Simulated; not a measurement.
Reactions of CH3BrMg, SMILES `[CH3][Mg][Br]`.

Computed with an electronic-structure code on PBE0-D4/def2-TZVP structures; ΔE is electronic, products minus reactants. CBS: MP2 limit from def2 TZ/QZ plus the TZ coupled-cluster correction, frozen cores. This one scheme is used for every species, atoms too. Functionals use def2-TZVPP. Open shells (•) are unrestricted, without spin–orbit coupling. Spin–orbit coupling would lower the free atoms: clearly for Br. For Br, Mg outer-core shells are correlated without core-valence functions, so the limit isn't a true one: a few kJ/mol of doubt a bond, and 10 to 20 or more in all where bonds break to atoms. Scalar relativity is left out up to krypton. Each species was taken in one conformer, which may not be the lowest.

| reaction | PBE0-D4 (kJ/mol) | PBE-D4 (kJ/mol) | r2SCAN-D4 (kJ/mol) | CCSD(T)/CBS(def2) (kJ/mol) |
| --- | --- | --- | --- | --- |
| `[CH3][Mg][Br]` + H–F → `[F][Mg][Br]` + CH₄ | -183 | -183 | -195 | -185 |
| `[CH3][Mg][Br]` + `[OH][Al]([F])[Br]` → `[Br][Mg][Br]` + `[CH3][Al]([OH])[F]` | -69 | -64 | -70 | -63 |
| `[CH3][Mg][Br]` + `CO[SiH](C)N` → `[CH3][Mg][CH3]` + `CO[SiH](N)Br` | 128 | 120 | 131 | 124 |
| `[CH3][Mg][Br]` → `[CH2]` (triplet) + `[MgH][Br]` | 462 | 473 | 445 | 473 |
| `[CH3][Mg][Br]` + HCl → `[CH3][Mg][Cl]` + HBr | 10 | 8 | 9 | 9 |
| `[CH3][Mg][Br]` + `CNC` → `[CH3][Mg][N](C)C` + HBr | 177 | 165 | 176 | 169 |
| `[CH3][Mg][Br]` → Br• + `[CH3][Mg]`• | 424 | 422 | 433 | 459 |
| `[CH3][Mg][Br]` + H₂ → `[CH3][MgH]` + HBr | 195 | 190 | 204 | 203 |
| `[CH3][Mg][Br]` + H–F → `[CH3][Mg][F]` + HBr | 37 | 26 | 31 | 34 |

Largest T1 diagnostic: 0.012, for `[CH3][Al]([OH])[F]`.

Wall times of runs on species here (2 to 14 atoms): PBE-D4/def2-TZVPP single point (21 runs), 0.1 to 5.5 s each on 2 to 4 threads, plus one NVIDIA H100 GPU for one of the runs; PBE0-D4/def2-TZVP vibrational analysis (19 runs), 0.15 s to 3.7 min each on 2 to 4 threads. They ran on various AMD EPYC, Arm Neoverse and Intel Xeon processors (where recorded). Some hosts and some GPUs were shared with other jobs. The program was a development build.
